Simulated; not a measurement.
Reactions of C2H4O2Si, SMILES `O=C1OC1[SiH3]`.

Calculated with an electronic-structure code (gas phase, PBE0-D4/def2-TZVP geometries, no zero-point term in ΔE). CBS: MP2 limit from def2 TZ/QZ plus the TZ coupled-cluster correction, frozen cores. This one scheme is used for every species. Functionals use def2-TZVPP. def2 core potentials past Kr. For In outer-core shells are correlated without core-valence functions, which leaves a few kJ/mol of doubt a bond. One conformer a species, not always the lowest.

```
                                                                      reaction  B2PLYP (kJ/mol)  ωB97M-V (kJ/mol)  CCSD/CBS(def2) (kJ/mol)  r2SCAN-D4 (kJ/mol)  CCSD(T)/CBS(def2) (kJ/mol)
                 `O=C1OC1[SiH3]` + `OP[SiH3]` → `OP([SiH3])[SiH3]` + `O=C1CO1`              -20               -23                      -22                 -28                         -24
`O=C1OC1[SiH3]` + `[OH][In]([OH])[Cl]` → `[OH][In]([Cl])[O][SiH3]` + `O=C1CO1`             -104              -102                     -108                 -99                        -105
                             `O=C1OC1[SiH3]` + `NBO` → `OBN[SiH3]` + `O=C1CO1`              -50               -51                      -53                 -48                         -51
 `O=C1OC1[SiH3]` + `O[Si](F)([SiH3])S` → `O[Si]([SiH3])([SiH3])S` + `O=C1OC1F`              218               215                      224                 205                         220
                 `O=C1OC1[SiH3]` + `N=C=C(O)F` → `OC(F)=C=N[SiH3]` + `O=C1CO1`              -58               -54                      -55                 -53                         -53
          `O=C1OC1[SiH3]` + `C[O][AlH][SH]` → `C[O][AlH][S][SiH3]` + `O=C1CO1`              -62               -65                      -66                 -67                         -66
                         `O=C1OC1[SiH3]` + `CC=O` → `CC(=O)[SiH3]` + `O=C1CO1`               18                17                       18                  16                          18
```

Largest T1 diagnostic: 0.017, for `O=C1CO1`.

Wall-clock times of runs on species here (6 to 13 atoms): PBE0-D4/def2-TZVPP single point (17 runs), 0.75 to 6.5 s each; B97M-V/def2-TZVPP single point (11 runs), 2.5 to 17 s each; PBE0-D4/def2-TZVP relaxation (17 runs), 11 s to 3.7 min each; PBE0-D4/def2-TZVP vibrational analysis (11 runs), 21 s to 4.5 min each. They ran on 2 to 4 threads of various AMD EPYC, Arm Neoverse and Intel Xeon processors (where recorded). Some hosts were shared with other jobs. The program was a development build.
